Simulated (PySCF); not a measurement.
# Electron correlation in Es⁸⁸⁺ (einsteinium, charge +88)

[Ne] 3s1, 2S determinant. Calculation: PySCF 2.14, in an uncontracted even-tempered set (16 s from 35 bohr⁻², ratio 2.5; 13 p from 45 bohr⁻², ratio 2.5; 4 d from 160 bohr⁻², ratio 2.7; 4 f from 240 bohr⁻², ratio 2.7); the spin-free X2C one-electron Hamiltonian (Gaussian nucleus). Frozen: 1s2; 9 electrons correlated; the 18 highest virtual orbitals of each spin left out.

```json
{"level": "CCSD", "correlation energy (mhartree)": "-400.60"}
{"level": "(T)", "correlation energy (mhartree)": "-0.04"}
{"level": "CCSD(T)", "correlation energy (mhartree)": "-400.64"}
```

Diagnostics: T1 = 2.1e-05, D1 = 0.0001, largest double amplitude 0.001.

Question: Is a single reference adequate?

Answer: Yes, within this model without spin-orbit coupling: T1 lies below 0.03 and no double amplitude reaches 0.07.

At this charge the one-electron X2C treatment keeps the bare 1/r₁₂, with no two-electron picture change or Breit term. The effect here is smaller than on the frozen 1s shell; and a scalar Hamiltonian misses the large spin-orbit splitting of the p shells, which matters for ns² → np² pairs.
